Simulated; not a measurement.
Neutral berkelium, 97 electrons, occupied as [Hg] 5f9 6p4 7s2 6d2 (not the ground configuration).

Method: scalar-relativistic Kohn-Sham, LDA (Slater exchange, VWN5 correlation), spin-unpolarised, spherical densities, point nucleus; computed with a radial shooting solver on a logarithmic mesh with Libxc functionals.

Energy parts (Ry):
total: -64120.1554
kinetic: 77424.8068
electron-nucleus: -164185.5777
Hartree: 23649.5941
exchange-correlation: -1008.9786

Orbitals (lengths in bohr, moments of r in powers of bohr; <r^-3> diverges for s and p1/2):
orbital  occ.  eigenvalue (Ry)       <r^4>      <r>  <r^-3>
1s          2        -9722.506   1.463e-07  0.01258       -
2s          2        -1855.973  0.00001951  0.05278       -
2p          6        -1509.680  0.00001888  0.05001   59720
3s          2        -476.6776   0.0006872   0.1364       -
3p          6        -381.8597   0.0008579   0.1420   14790
3d         10        -306.7170   0.0006670   0.1295    1561
4s          2        -125.3402     0.01352   0.2937       -
4p          6        -94.46786     0.01938   0.3190    4002
4d         10        -65.89874     0.02394   0.3300   388.9
4f         14        -36.43535     0.02529   0.3215   88.87
5s          2        -28.75754      0.2267   0.6003       -
5p          6        -18.94150      0.3827   0.6796    1011
5d         10         -9.32228      0.7533   0.7892   81.55
5f          9         -0.64149       6.852    1.192   9.190
6s          2         -4.39161       5.376    1.316       -
6p          4         -2.06980       14.12    1.648   159.1
6d          2         -0.21228       211.4    2.922   4.856
7s          2         -0.38513       342.7    3.620       -
7p          0         -0.09474        2135    5.547   9.979

The highest occupied level is 6d at -2.888 eV. The density falls to 0.001 e/bohr^3 at r = 5.19 bohr.

Cost: the run behind this took 0.22 s (wall time) on one thread (processor not recorded).
